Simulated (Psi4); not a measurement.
phenol (C$_{6}$H$_{6}$O), singlet, geometry from GFN2-xTB.

The Psi4 input:
```
memory 2 GB

molecule {
0 1
  O     2.25929320   -0.29892068   -0.28712446
  C     0.92244864   -0.11050524   -0.11205138
  C     0.05727731   -1.12549274   -0.50891663
  C    -1.30520280   -0.96955503   -0.34668122
  C    -1.81889765    0.19127970    0.20900119
  C    -0.95832694    1.20012836    0.60342332
  C     0.40838273    1.05388413    0.44525121
  H     2.74204289    0.47491188    0.02742443
  H     0.47387468   -2.02215763   -0.93948404
  H    -1.97160197   -1.76074735   -0.65658382
  H    -2.88462060    0.30834032    0.33369615
  H    -1.34920352    2.10862118    1.03755651
  H     1.08107514    1.84396194    0.75422755
}

set basis 3-21g

energy('blyp')
print_variables()
```

Question: Estimate the dipole moment that BLYP/3-21G (Psi4 1.11) returns for this input.

Answer: 1.47 D

Question: Give the total energy at the level BLYP/3-21G.

Answer: -611.290334 Ry

Question: What is the computed nuclear repulsion energy (BLYP/3-21G)?

Answer: 272.6305 Eh

Question: Give the number of basis functions at the level BLYP/3-21G.

Answer: 75
